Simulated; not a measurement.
The astatine ion At66+, configuration [Ar] 3d1. Calculated with a radial shooting solver on a logarithmic mesh with Libxc functionals: scalar-relativistic Kohn-Sham, PBE, spin-unpolarised, spherical densities, point nucleus.

Unscreened Slater integrals over Kohn-Sham orbitals (cm^-1). Empty in this configuration: 4s.

integral     value
F0(3d,3d)  1423000
F2(3d,3d)   738120
F4(3d,3d)   478160
F0(3d,3p)  1318500
F2(3d,3p)   631580
G1(3d,3p)   664700
G3(3d,3p)   448280
F0(3d,3s)  1318300
G2(3d,3s)   529870
F0(3d,2p)  1795100
F2(3d,2p)   552680
G1(3d,2p)   525390
G3(3d,2p)   302820
F0(3d,4s)   825800
G2(3d,4s)    81062
F0(3p,3p)  1259600
F2(3p,3p)   627630
F0(3p,3s)  1256800
G1(3p,3s)   817030
F0(3p,2p)  1669400
F2(3p,2p)   430460
G0(3p,2p)   173750
G2(3p,2p)   192140
F0(3p,4s)   808470
G1(3p,4s)    86193
F0(3s,3s)  1257200
F0(3s,2p)  1642200
G1(3s,2p)   173220
F0(3s,4s)   808050
G0(3s,4s)    66510
F0(2p,2p)  3432400
F2(2p,2p)  1617300
F0(2p,4s)   933930
G1(2p,4s)    53779
F0(4s,4s)   661880

Derived for the open shells (J is the average intra-shell exchange parameter used in DFT+U). 3d: Racah B = F2/49 - 5 F4/441 = 9642 cm^-1, C = 35 F4/441 = 37950 cm^-1, C/B = 3.94, F4/F2 = 0.648, J = (F2 + F4)/14 = 86880 cm^-1.

The run behind this took 0.08 s of wall time on one thread (processor not recorded).
